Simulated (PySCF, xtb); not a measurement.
Si(Cl)(F)2(NCO) (CClF2NOSi), SMILES O=C=N[Si](Cl)(F)F.

GFN2-xTB (xtb 6.7.1) at its own geometry gives an orbital gap of 6.17 eV and a dipole moment of 1.22 D.

Geometry optimised at B3LYP-D3(BJ)/def2-SVP. One conformer was computed; it need not be the lowest.

What does PBE0/def2-TZVP run with PySCF give? (An estimate is asked for; the answer gives what the named calculation found.)

gap 9.42 eV (levels -9.65 and -0.23 eV), dipole 0.59 D.
